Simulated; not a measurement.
CdCl2, charge -1, doublet, at a GFN2-xTB geometry of the parent state, neutral CdCl2 as a triplet, sharply bent and not the linear singlet ground state (such geometries of metal compounds can be far from the true shape) (a state made from the parent by changing its charge; the spin is typed, not shown lowest) (core potentials on Cd) (a gas-phase anion, which may not be bound at this level).

The program was given this input:
Input:
```yaml
crystal:
  periodic: [false, false, false]
  atoms:
    - {symbol: Cd, position_ang: [-0.74733348, 0.29851729, -0.47268926]}
    - {symbol: Cl, position_ang: [1.83477169, -0.11884315, -0.37432263]}
    - {symbol: Cl, position_ang: [0.27534637, -0.72402919, 1.70897466]}
basis:
  gaussian:
    orbitals: def2-SVP
hamiltonian:
  xc: {name: SVWN5}
total_charge: -1
magnetization: {spin_polarized: true, initial_magnetization: 1}
```

What does this run give for the number of basis functions, <S^2>?


```json
{
  "number_of_basis_functions": "67",
  "<S^2>": "0.751"
}
```

A gas-phase anion may not be bound at this level; its values then depend on the basis.

Roughly what does it cost on one core?

about 11 core-seconds (a rough figure).
